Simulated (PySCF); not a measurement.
Finite-field polarisability of C(2+) (carbon, charge +2)

[He] 2s2, closed-shell 1S. All numbers are calculated (PySCF 2.14, scalar relativity by spin-free X2C-1e, in aug-cc-pVTZ-DK). Frozen: 1s2. Energy changes in a uniform field (μhartree):

| axis | F (au) | HF | MP2 | CCSD | CCSD(T) |
| --- | --- | --- | --- | --- | --- |
| x | 0.0067 | -100.581 | -95.216 | -85.659 | -85.659 |
| x | 0.0134 | -402.325 | -380.878 | -342.679 | -342.679 |

Q: Derive α along x at CCSD(T) from the two fields.

A: With ΔE = −αF²/2 − γF⁴/24, α = −(16 ΔE(F) − ΔE(2F))/(6F²) = 3.816 bohr³.

Q: And the mean polarisability at each level?

A: HF 4.481, MP2 4.242, CCSD 3.816, CCSD(T) 3.816 bohr³.
